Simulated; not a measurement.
Reactions of ClGaH3NS (`[NH2][Ga]([SH])[Cl]`).

Program: an electronic-structure code. Geometries: PBE0-D4/def2-TZVP. ΔE: electronic, gas phase. CCSD(T)/CBS is the MP2 limit (def2-TZVPP, def2-QZVPP) plus CCSD(T) − MP2 in def2-TZVPP, frozen cores. This one scheme is used for every species. DFT in def2-TZVPP. Elements past krypton have def2 core potentials. For Ga, Ge, In, Se outer-core shells are correlated without core-valence functions, which leaves a few kJ/mol of doubt a bond. Scalar relativity is left out up to krypton. One conformer a species, not always the lowest.

| reaction | PBE-D4 (kJ/mol) | CCSD(T)/CBS(def2) (kJ/mol) |
| --- | --- | --- |
| `[NH2][Ga]([SH])[Cl]` + `C[Si](C)(F)[SeH]` → `[CH3][Ga]([NH2])[SH]` + `C[Si](F)(Cl)[SeH]` | 22 | 22 |
| `[NH2][Ga]([SH])[Cl]` + `[NH2][Al]1[CH2][CH2]1` → `[NH2][Ga]([NH2])[SH]` + `[Cl][Al]1[CH2][CH2]1` | 22 | 16 |
| `[NH2][Ga]([SH])[Cl]` + `C=NCF` → `[NH2][Ga]([F])[Cl]` + `C=NCS` | 6 | -2 |
| `[NH2][Ga]([SH])[Cl]` + `OC[SiH2][SiH3]` → `[SH][GaH][Cl]` + `N[SiH2][SiH2]CO` | 2 | 8 |
| `[NH2][Ga]([SH])[Cl]` + `COB(Cl)Cl` → `[NH2][Ga]([Cl])[Cl]` + `COB(S)Cl` | -8 | -11 |
| `[NH2][Ga]([SH])[Cl]` + `[NH2][AlH][Cl]` → `[SH][Ga]([Cl])[Cl]` + `[NH2][AlH][NH2]` | 7 | 13 |
| `[NH2][Ga]([SH])[Cl]` + `[CH3][GeH]([OH])[Cl]` → `[OH][Ga]([SH])[Cl]` + `[CH3][GeH]([NH2])[Cl]` | 0 | 5 |
| `[NH2][Ga]([SH])[Cl]` + `COC` → `C[O][Ga]([NH2])[Cl]` + CH₃SH | 17 | 10 |
| `[NH2][Ga]([SH])[Cl]` + `[NH2][In]([SH])[O][SiH3]` → `[NH2][Ga]([Cl])[O][SiH3]` + `[NH2][In]([SH])[SH]` | -21 | -21 |
| `[NH2][Ga]([SH])[Cl]` + `BB(C)[SiH2]F` → `[NH2][Ga]([SH])[SiH2]F` + `BB(C)Cl` | 0 | 0 |

Largest T1 diagnostic: 0.015, for `[NH2][In]([SH])[O][SiH3]`.

Wall times of runs on species here (5 to 14 atoms): PBE-D4/def2-TZVPP single point (31 runs), 0.4 to 10 s each on 2 to 4 threads, plus one NVIDIA H100 GPU for one of the runs; PBE0-D4/def2-TZVP vibrational analysis (24 runs), 7.5 s to 5.4 min each on 2 to 4 threads, plus one NVIDIA H100 GPU for 3 of the runs. They ran on various AMD EPYC, Arm Neoverse and Intel Xeon processors (where recorded). Some hosts and some GPUs were shared, so the times are rough. The program was a development build.
